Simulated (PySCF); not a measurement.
Intended: CH4OZn, charge -1, doublet, geometry from GFN2-xTB (such geometries of metal compounds can be far from the true shape) (a state made from the parent by changing its charge; the spin is typed, not shown lowest), WB97X/6-31G, TDA (PySCF).

Input for PySCF:
```python
from pyscf import gto, scf, dft, tdscf

mol = gto.M(
    atom='''
Zn    0.072668    0.136092    0.458562
C    -0.241562    1.465092   -1.462803
H    -1.076813    2.172355   -1.382162
H    -0.458082    0.808431   -2.307860
H     0.643077    2.055444   -1.732345
O     0.007441   -1.906179   -0.015649
H     0.101612   -2.660103    0.567510
''',
    basis='6-31g',
    charge=-1,
    spin=1,
    verbose=3,
)

mf = dft.UKS(mol)
mf.xc = 'wb97x'
mf.max_cycle = 2
mf.kernel()
td = mf.TDA()
td.nstates = 5
td.kernel()
td.analyze()
```

The log (banner, timings and long lists left out):

```
SCF not converged.
SCF energy = -1894.15192218236 after 2 cycles  <S^2> = 0.77412613  2S+1 = 2.0239823

WARN: Ground state SCF is not converged

Excitation energies (eV)
[0.08976131 0.44903926 0.73064756 1.00662917 1.12555302]

** Excitation energies and oscillator strengths **
Excited State   1:      0.08976 eV  13812.65 nm  f=0.0002
Excited State   2:      0.44904 eV   2761.10 nm  f=0.0007
Excited State   3:      0.73065 eV   1696.91 nm  f=0.0110
Excited State   4:      1.00663 eV   1231.68 nm  f=0.0092
Excited State   5:      1.12555 eV   1101.54 nm  f=0.0070
```

**Question.** What went wrong, and how is it mended?

**Answer.** The response ran on an unconverged SCF. The run doesn't converge: `WARN: Ground state SCF is not converged`. Mend: converge the SCF first.
```diff
 mf.xc = 'wb97x'
-mf.max_cycle = 2
 mf.kernel()
```
The mended run converges to -1894.73288 Eh.
